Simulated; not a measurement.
Reaction (ligand exchange at a B–Se bond): `CB(Cl)[SeH]` + HCl → `CB(Cl)Cl` + H₂Se

Gas-phase electronic energies from the program, PBE0-D4/def2-TZVP geometries. CBS: MP2 limit from def2 TZ/QZ plus the TZ coupled-cluster correction, frozen cores. This one scheme is used for every species. Functionals use def2-TZVPP. HSE06 is defined as in plane-wave codes. For Se outer-core shells are correlated without core-valence functions, which leaves a few kJ/mol of doubt a bond. Scalar relativity is left out up to krypton. Each species was taken in one conformer, which may not be the lowest.

`CB(Cl)[SeH]`:

Cartesian coordinates in Å:
```
C 0.623 0.454 0.526
B -0.548 -0.486 0.119
Cl -1.404 -1.396 1.363
Se -1.188 -0.768 -1.680
H 0.258 1.209 1.230
H 1.384 -0.119 1.067
H 1.101 0.962 -0.311
H -0.226 0.143 -2.315
```

HCl:

Cartesian coordinates in Å:
```
Cl 0.010 -0.175 -0.615
H -0.010 0.175 0.615
```

`CB(Cl)Cl`:

Cartesian coordinates in Å:
```
C 0.319 -0.206 0.656
B -0.378 0.199 -0.670
Cl -1.044 1.803 -0.892
Cl -0.479 -0.914 -2.018
H 1.382 0.054 0.567
H -0.069 0.343 1.515
H 0.270 -1.279 0.842
```

H₂Se:

Z-matrix (Å, degrees):
```
Se
H 1 1.467
H 1 1.467 2 91.2
```

Is it downhill or uphill in electronic energy at CCSD(T)/CBS, and by how much? (Best estimate.)

Computed: Downhill: ΔE = -3.0 kcal/mol.

What do these levels give: HSE06-D4, BLYP, PBE0, r2SCANh, MP2/def2-QZVPP, SCS-MP2/def2-QZVPP? (Best estimate.)

Computed: HSE06-D4 -3.7, BLYP -5.4, PBE0 -4.3, r2SCANh -4.5, MP2/def2-QZVPP -2.7, SCS-MP2/def2-QZVPP -3.5 kcal/mol.

Largest T1 diagnostic among the species: 0.011.

Leaving LDA and LC-ωPBE aside and taking each functional with its dispersion term where it has one, the values, not all of them listed here, spread over 1.9 kcal/mol, from B97M-V to revPBE-D4. In def2-TZVPP, CCSD(T) changes the Hartree–Fock value by +3.2 kcal/mol (the triples alone add +0.4 kcal/mol) and MP2 changes it by +3.7 kcal/mol. The D4 term adds +1.0 kcal/mol with B3LYP and +0.5 kcal/mol with PBE0; it sums over pairs of atoms, weighted by their polarisabilities, and B3LYP, whose exchange is more repulsive, gets the larger term.

B3LYP here is the variant with VWN-RPA as its local correlation; programs differ in this.

Wall-clock times of runs on species here (2 to 8 atoms): revPBE-D4/def2-TZVPP single point (4 runs), 0.2 to 1.8 s each on 2 to 4 threads; PBE0-D4/def2-TZVPP single point (4 runs), 0.2 to 2.5 s each on 2 to 4 threads; B97M-V/def2-TZVPP single point (4 runs), 0.7 to 7.5 s each on 2 to 4 threads; CCSD(T)/def2-QZVPP single point (2 runs), 0.95 to 7.5 s each on 2 threads; MP2/def2-QZVPP single point (2 runs), 11 to 16 s each on 4 threads; PBE0-D4/def2-TZVP vibrational analysis (4 runs), 1.5 to 99 s each on 2 to 4 threads. They ran on AMD EPYC 7R13 or Arm Neoverse V1 (where recorded). Some hosts were shared, so the times are rough. The program was a development build.
